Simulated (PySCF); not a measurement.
Structure with atom numbers: `[CH2:1]=[C:2]([CH3:3])[SiH2:4][CH:5]([CH3:6])[CH3:7]`; H(Xn) means a hydrogen on atom n. Ha(C1) is cis to C3; Hb(C1) is trans to C3.

Geometry: GFN2-xTB; GIAO shifts from PySCF 2.14, gas phase, non-relativistic, averaged over equivalent atoms.

At wB97X-D/STO-3G (53 basis functions, about 20 core-seconds):
| atoms | δ (ppm) |
| --- | --- |
| C2 | 115.5 |
| C1 | 108.3 |
| C3 | 26.9 |
| C6/C7 | 22.7 |
| C5 | 14.8 |
| Si4 | -52.2 |
| Ha(C1) | 5.46 |
| Hb(C1) | 5.26 |
| H(Si4) | 2.03 |
| H(C3) | 1.53 |
| H(C5) | 0.80 |
| H(C6)/H(C7) | 0.77 |

Chemical shifts δ = σref − σ; ¹³C (σ = 236.35 ppm) and ²⁹Si (σ = 514.26 ppm) and ¹H (σ = 33.12 ppm) vs TMS, all at this level.

What do these become at WP04/ANO-RCC-VDZP?

Results:


| atoms | δ at WP04/ANO-RCC-VDZP | change |
| --- | --- | --- |
| C2 | 144.1 | +28.6 |
| C1 | 123.2 | +14.9 |
| C3 | 26.1 | -0.8 |
| C6/C7 | 20.3 | -2.4 |
| C5 | 17.1 | +2.3 |
| Si4 | -35.0 | +17.2 |
| Ha(C1) | 5.95 | +0.49 |
| Hb(C1) | 5.33 | +0.07 |
| H(Si4) | 3.65 | +1.62 |
| H(C3) | 1.88 | +0.35 |
| H(C5) | 1.28 | +0.48 |
| H(C6)/H(C7) | 1.08 | +0.31 |

References, each an isolated molecule treated in the same way: ¹³C (179.81 ppm), ²⁹Si (397.98 ppm), ¹H (32.08 ppm) against TMS.

The largest change is at C2 (fully substituted alkene carbon). Cost: 172 basis functions, of the order of 2.9 core-minutes. The order of the carbon signals is the same at both levels.
